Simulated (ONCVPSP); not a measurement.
Building the ONCV potential for Tm (LDA (Perdew-Wang 92), scalar-relativistic).

- Element: Tm (Z = 69)
- Generator: ONCVPSP 4.0.1
- Type: optimised norm-conserving Vanderbilt (ONCV)
- Functional: LDA (Perdew-Wang 92)
- Relativity: scalar-relativistic
- Frozen core: [Kr] 4d10
- Valence charge: 23
- Reference configuration: 4f13 5s2 5p6 6s2
- Partial waves: 5s+6s: rc 2.00 bohr, ncon 5, nbas 8, qcut 5.6 1/bohr, 2 projectors; 5p: rc 1.65 bohr, ncon 4, nbas 7, qcut 5.6 1/bohr, 2 projectors, debl 2.6 Ha; d scattering state at 0.27 Ha: rc 1.90 bohr, ncon 4, nbas 8, qcut 5.1 1/bohr, 2 projectors, debl 1.4 Ha; 4f: rc 1.30 bohr, ncon 3, nbas 8, qcut 12 1/bohr, 2 projectors, debl 0.6 Ha
- Local potential: polynomial inside 1.20 bohr (lpopt 2, dvloc0 3 Ha)
- Core correction: Teter function, fcfact 3.75, rcfact 1.5

In the d channel the program set the typed energies aside and used 0.050, 1.450 Ha.

All-electron outer shells of the reference configuration (LDA (PZ), scalar-relativistic, ld1.x):

```json
{"shell": "5s", "level (eV)": "-53.54", "outermost node (bohr)": "0.59", "outermost maximum (bohr)": "1.10"}
{"shell": "5p", "level (eV)": "-27.05", "outermost node (bohr)": "0.64", "outermost maximum (bohr)": "1.26"}
{"shell": "6s", "level (eV)": "-4.04", "outermost node (bohr)": "1.49", "outermost maximum (bohr)": "3.25"}
{"shell": "4f", "level (eV)": "-3.31", "outermost node (bohr)": "–", "outermost maximum (bohr)": "0.49"}
```

Results:

| Property | Result |
| --- | --- |
| Cutoffs needed | 65 Ha and 119 Ha (the cutoffs (Ha) at which the residual kinetic energy of the hardest occupied pseudo-wave falls to 1 and 0.1 mHa per electron) |
| Ghost test | no bound ghost flagged; no localised positive-energy state flagged |
| Configuration tests | tests left out (the all-electron energies of this program are off by 10 to 40 meV for near-neutral 4f atoms) |
| rms error of d²Exc/dni dnj | 4.94 mHa without and 1.95 mHa with the model core |

Generation and tests took about 5.3 s on one core of a shared server CPU.
